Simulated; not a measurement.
Reactions of `C#[C][GeH2][SiH3]`.

Calculated with an electronic-structure code (gas phase, PBE0-D4/def2-TZVP geometries, no zero-point term in ΔE). CCSD(T)/CBS is the MP2 limit (def2-TZVPP, def2-QZVPP) plus CCSD(T) − MP2 in def2-TZVPP, frozen cores. This one scheme is used for every species. DFT in def2-TZVPP. For Ge outer-core shells are correlated without core-valence functions, which leaves a few kJ/mol of doubt a bond. Scalar relativity is left out up to krypton. One conformer a species, not always the lowest.

```
                                                                   reaction  ωB97X-V (kJ/mol)  B2PLYP (kJ/mol)  r2SCAN-D4 (kJ/mol)
    `C#[C][GeH2][SiH3]` + `C[SiH](O)O` → `C[SiH](O)O[SiH3]` + `C#[C][GeH3]`               -86              -89                 -81
                       `C#[C][GeH2][SiH3]` + H₂O → `C#[C][GeH2][OH]` + SiH₄                -9              -12                  -3
                     `C#[C][GeH2][SiH3]` + H₂O → `[OH][GeH2][SiH3]` + `C#C`                -1                0                   1
                        `C#[C][GeH2][SiH3]` + H–F → `C#[C][GeH2][F]` + SiH₄               -47              -50                 -41
      `C#[C][GeH2][SiH3]` + `CO[SiH2]S` → `CO[SiH2]S[SiH3]` + `C#[C][GeH3]`               -50              -47                 -50
                          `C#[C][GeH2][SiH3]` + H₂ → `[SiH3][GeH3]` + `C#C`                -6               -5                  -2
                               `C#[C][GeH2][SiH3]` → `C1=[CH][GeH2][SiH2]1`               -78              -60                 -80
                             `C#[C][GeH2][SiH3]` → `[SiH3][C]1=[CH][GeH2]1`                45               54                  38
                      `C#[C][GeH2][SiH3]` + NH₃ → `C#[C][GeH2][NH2]` + SiH₄                11                9                  18
`C#[C][GeH2][SiH3]` + `FC#[C][GeH3]` → `FC#[C][GeH2][SiH3]` + `C#[C][GeH3]`                 0                0                   1
```

(1) Give the CCSD(T)/CBS values in the same order. (Best estimate.)

Largest T1 diagnostic: 0.013, for `C#C`.

## Answers

(1) Computed: -86, -1, 8, -34, -51, -1, -69, 47, 15, 0 kJ/mol.

Wall-clock times of runs on species here (2 to 13 atoms): PBE0-D4/def2-TZVPP single point (21 runs), 0.05 to 4.9 s each on 2 to 4 threads, plus one NVIDIA H100 GPU for one of the runs; PBE0-D4/def2-TZVP vibrational analysis (18 runs), 0.15 s to 9.3 min each on 2 to 4 threads, plus one NVIDIA H100 GPU for one of the runs. They ran on various AMD EPYC, Arm Neoverse and Intel Xeon processors (where recorded). Some hosts and some GPUs were shared, so the times are rough. The program was a development build.
